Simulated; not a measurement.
Someone proposes this structure and relaxes it. [GeCl2]+ (intended: bonds Ge1–Cl2, Ge1–Cl3), positions of Ge1 and Cl3 exchanged.

```xyz
3

Ge    -1.0644    -1.2585    -0.4660
Cl     1.0644     1.2585    -0.4660
Cl     0.0000     0.0000     0.9320
```
Charge +1, spin multiplicity 2.

Method: PBE0/def2-TZVP, unrestricted as run.

After 16 energy evaluations the energy has fallen by 53.0 kcal/mol and the intended bonds are there. Against the start: No longer counted as bonds: Cl2–Cl3 (2.16 → 3.61 Å). Newly counted as bonds: Ge1–Cl2 (3.30 → 2.08 Å). The end point (C2v): minimum.

Final geometry:
```xyz
3

Ge    -0.3392    -0.4010    -0.4375
Cl     0.9154     1.0823    -1.1679
Cl    -0.5762    -0.6813     1.6054
```

At the end point <S²> = 0.76. Bonds are judged by distance (1.2 times the sum of covalent radii, 1.32 for bridging hydrogen, 1.5 where pieces are held stiffly; atoms across a flat four-ring of two O, N, S or halogen bridges, and doubly bridged s-block atoms, are not joined).
